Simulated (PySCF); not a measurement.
PySCF input (M06-2X/def2-TZVPD):

```python
from pyscf import gto, scf, dft

mol = gto.M(
    atom='''
    C    -1.91608611    0.12897384   -0.02406549
    C    -0.50380251    0.39037886    0.45132899
    C     0.44953672   -0.23011568   -0.25094355
    C     1.93122570   -0.12686495    0.02827151
    H    -1.99758564   -0.55324551   -0.90801092
    H    -2.42411750    1.06593423   -0.29487500
    H    -2.53012608   -0.30912531    0.77615479
    H     0.21165144   -0.88898661   -1.12039148
    H     2.08760298    0.53074106    0.88802795
    H     2.49710396    0.28338008   -0.82412359
    H     2.39022800   -1.10293036    0.25566948
    ''',
    basis='def2-tzvpd',
    charge=-1,
    spin=0,
    verbose=4,
)

mf = dft.RKS(mol, xc='m062x').density_fit(auxbasis='def2-universal-jkfit')
mf.grids.level = 4
mf.conv_tol = 1e-9
mf.max_cycle = 100
mf.max_memory = 1500
mf.kernel()
if not mf.converged:
    mf = mf.newton()
    mf.kernel(mf.make_rdm1())
mf.analyze()
```

Output:

```
PySCF version 2.14.0

[INPUT] verbose = 4
[INPUT] num. atoms = 11
[INPUT] num. electrons = 32
[INPUT] charge = -1
[INPUT] spin (= nelec alpha-beta = 2S) = 0
[INPUT] symmetry False subgroup None
[INPUT] Mole.unit = angstrom
[INPUT] Symbol           X                Y                Z      unit          X                Y                Z       unit  Magmom
[INPUT]  1 C     -1.916086110000   0.128973840000  -0.024065490000 AA   -3.620877978983   0.243725234833  -0.045477185153 Bohr   0.0
[INPUT]  2 C     -0.503802510000   0.390378860000   0.451328990000 AA   -0.952048764768   0.737709130220   0.852888183177 Bohr   0.0
[INPUT]  3 C      0.449536720000  -0.230115680000  -0.250943550000 AA    0.849501283735  -0.434855612168  -0.474214582226 Bohr   0.0
[INPUT]  4 C      1.931225700000  -0.126864950000   0.028271510000 AA    3.649487657721  -0.239740010307   0.053425411028 Bohr   0.0
[INPUT]  5 H     -1.997585640000  -0.553245510000  -0.908010920000 AA   -3.774889769964  -1.045482493545  -1.715891956914 Bohr   0.0
[INPUT]  6 H     -2.424117500000   1.065934230000  -0.294875000000 AA   -4.580918168765   2.014323761499  -0.557232990981 Bohr   0.0
[INPUT]  7 H     -2.530126080000  -0.309125310000   0.776154790000 AA   -4.781245351819  -0.584162174071   1.466719983369 Bohr   0.0
[INPUT]  8 H      0.211651440000  -0.888986610000  -1.120391480000 AA    0.399963255470  -1.679941221306  -2.117233049496 Bohr   0.0
[INPUT]  9 H      2.087602980000   0.530741060000   0.888027950000 AA    3.944997889026   1.002955246461   1.678129616459 Bohr   0.0
[INPUT] 10 H      2.497103960000   0.283380080000  -0.824123590000 AA    4.718842588967   0.535510740357  -1.557367877893 Bohr   0.0
[INPUT] 11 H      2.390228000000  -1.102930360000   0.255669480000 AA    4.516876295267  -2.084236314868   0.483145295610 Bohr   0.0

nuclear repulsion = 107.54184994127
number of shells = 87
number of NR pGTOs = 285
number of NR cGTOs = 211
basis = def2-tzvpd
ecp = {}

******** <class 'pyscf.df.df_jk.DFRKS'> ********
method = DFRKS
initial guess = minao
damping factor = 0
level_shift factor = 0
DIIS = <class 'pyscf.scf.diis.CDIIS'>
diis_start_cycle = 1
diis_space = 8
diis_damp = 0
SCF conv_tol = 1e-09
SCF conv_tol_grad = None
SCF max_cycles = 100
direct_scf = False
XC library pyscf.dft.libxc version 7.1.2
    S. Lehtola, C. Steigemann, M. J. T. Oliveira, and M. A. L. Marques,  SoftwareX 7, 1–5 (2018)
XC functionals = m062x
    Y. Zhao and D. G. Truhlar,  Theor. Chem. Acc. 120, 215 (2008)
    Y. Zhao and D. G. Truhlar,  Theor. Chem. Acc. 120, 215 (2008)
radial grids:
    Treutler-Ahlrichs [JCP 102, 346 (1995); DOI:10.1063/1.469408] (M4) radial grids

becke partition: Becke, JCP 88, 2547 (1988); DOI:10.1063/1.454033
pruning grids: <function nwchem_prune>
grids dens level: 4
symmetrized grids: False
atomic radii adjust function: <function treutler_atomic_radii_adjust>
small_rho_cutoff = 0
Set gradient conv threshold to 3.16228e-05
Initial guess from minao.
tot grids = 224392
******** <class 'pyscf.df.df.DF'> ********
[...]
cycle= 11 E= -156.536466883582  delta_E= -8.97e-10  |g|= 9.03e-06  |ddm|= 0.00187
  HOMO = -0.0140858536349242  LUMO = 0.162805935256264  gap/eV = 4.81347
Extra cycle  E= -156.536466883636  delta_E= -5.41e-11  |g|= 6.31e-06  |ddm|= 0.000436
converged SCF energy = -156.536466883636
**** SCF Summaries ****
Total Energy =                        -156.536466883635910
Nuclear Repulsion Energy =             107.541849941270399
One-electron Energy =                 -428.298500435289839
Two-electron Energy =                  164.220183610383543
Two-electron Coulomb Energy =          188.582238860204967
DFT Exchange-Correlation Energy =      -24.362055249821424
HOMO-LUMO gap [eV] =                     4.813470751286475
**** MO energy ****
MO #1   energy= -10.3455762341171  occ= 2
MO #2   energy= -10.3334571302627  occ= 2
MO #3   energy= -10.3080402839451  occ= 2
MO #4   energy= -10.28097170957    occ= 2
MO #5   energy= -0.670874963667909 occ= 2
MO #6   energy= -0.615731360527953 occ= 2
MO #7   energy= -0.514285242261618 occ= 2
MO #8   energy= -0.369272407417913 occ= 2
MO #9   energy= -0.306935570312557 occ= 2
MO #10  energy= -0.292496147461231 occ= 2
MO #11  energy= -0.279725747090087 occ= 2
MO #12  energy= -0.272374998604209 occ= 2
MO #13  energy= -0.224387195544015 occ= 2
MO #14  energy= -0.190740023549978 occ= 2
MO #15  energy= -0.0736042029167407 occ= 2
MO #16  energy= -0.0140858536349242 occ= 2
MO #17  energy= 0.162805935256264  occ= 0
MO #18  energy= 0.171104936324597  occ= 0
MO #19  energy= 0.19140652846864   occ= 0
MO #20  energy= 0.214847844363433  occ= 0
MO #21  energy= 0.233126477520158  occ= 0
MO #22  energy= 0.244426202464468  occ= 0
MO #23  energy= 0.25377698592869   occ= 0
MO #24  energy= 0.266644046520917  occ= 0
MO #25  energy= 0.270314716026374  occ= 0
MO #26  energy= 0.275905374199222  occ= 0
MO #27  energy= 0.293054986446337  occ= 0
MO #28  energy= 0.307160477156374  occ= 0
MO #29  energy= 0.310272247648941  occ= 0
MO #30  energy= 0.317618417117701  occ= 0
MO #31  energy= 0.337638834127056  occ= 0
MO #32  energy= 0.350797322090777  occ= 0
MO #33  energy= 0.35657821972032   occ= 0
MO #34  energy= 0.370494414607526  occ= 0
MO #35  energy= 0.380556391487914  occ= 0
MO #36  energy= 0.39422011995547   occ= 0
MO #37  energy= 0.396149656369041  occ= 0
MO #38  energy= 0.399679649091138  occ= 0
MO #39  energy= 0.40747736664433   occ= 0
MO #40  energy= 0.417091859207891  occ= 0
MO #41  energy= 0.423119752067818  occ= 0
MO #42  energy= 0.437873219213243  occ= 0
MO #43  energy= 0.445108832916554  occ= 0
MO #44  energy= 0.450207667723614  occ= 0
MO #45  energy= 0.455453059578101  occ= 0
MO #46  energy= 0.465778199285896  occ= 0
MO #47  energy= 0.474228216334251  occ= 0
MO #48  energy= 0.483071846771023  occ= 0
MO #49  energy= 0.484009954433297  occ= 0
MO #50  energy= 0.487001507836124  occ= 0
MO #51  energy= 0.499202748026388  occ= 0
MO #52  energy= 0.50237385886692   occ= 0
MO #53  energy= 0.508926847418698  occ= 0
MO #54  energy= 0.525348506867962  occ= 0
MO #55  energy= 0.525693442956487  occ= 0
MO #56  energy= 0.54304718129201   occ= 0
MO #57  energy= 0.562449364254222  occ= 0
MO #58  energy= 0.563797069687139  occ= 0
MO #59  energy= 0.574555743010321  occ= 0
MO #60  energy= 0.590869015917201  occ= 0
MO #61  energy= 0.592994671183477  occ= 0
MO #62  energy= 0.594294450591298  occ= 0
MO #63  energy= 0.611675167633135  occ= 0
MO #64  energy= 0.613049449544375  occ= 0
MO #65  energy= 0.63195987690688   occ= 0
MO #66  energy= 0.643906695635903  occ= 0
MO #67  energy= 0.646047600529586  occ= 0
MO #68  energy= 0.665788891816063  occ= 0
MO #69  energy= 0.66606575179925   occ= 0
MO #70  energy= 0.666754186035341  occ= 0
MO #71  energy= 0.678565878554268  occ= 0
MO #72  energy= 0.707258269835926  occ= 0
MO #73  energy= 0.737435914976606  occ= 0
MO #74  energy= 0.742982229274886  occ= 0
MO #75  energy= 0.79347653528126   occ= 0
MO #76  energy= 0.796431027551907  occ= 0
MO #77  energy= 0.802697664265751  occ= 0
MO #78  energy= 0.824741196233418  occ= 0
MO #79  energy= 0.83160242561681   occ= 0
MO #80  energy= 0.854943682141642  occ= 0
MO #81  energy= 0.856259551813046  occ= 0
MO #82  energy= 0.867964110486413  occ= 0
MO #83  energy= 0.871565794983519  occ= 0
MO #84  energy= 0.884672933005949  occ= 0
MO #85  energy= 0.894853725008677  occ= 0
MO #86  energy= 0.914112143607997  occ= 0
MO #87  energy= 0.920912142851451  occ= 0
MO #88  energy= 0.926015994402409  occ= 0
MO #89  energy= 0.929565821703091  occ= 0
MO #90  energy= 0.934564696629699  occ= 0
MO #91  energy= 0.954334346913695  occ= 0
MO #92  energy= 0.989993462044275  occ= 0
MO #93  energy= 1.02466963438196   occ= 0
MO #94  energy= 1.02813599507962   occ= 0
MO #95  energy= 1.05150965392216   occ= 0
MO #96  energy= 1.10659488569702   occ= 0
MO #97  energy= 1.12336407617625   occ= 0
MO #98  energy= 1.16448773498893   occ= 0
MO #99  energy= 1.18146416552584   occ= 0
MO #100 energy= 1.22513716598945   occ= 0
MO #101 energy= 1.2470778145545    occ= 0
MO #102 energy= 1.33199802967268   occ= 0
MO #103 energy= 1.35153681677769   occ= 0
MO #104 energy= 1.35326039013032   occ= 0
MO #105 energy= 1.40553310987211   occ= 0
MO #106 energy= 1.44281940569699   occ= 0
MO #107 energy= 1.44332054804373   occ= 0
[...]
```
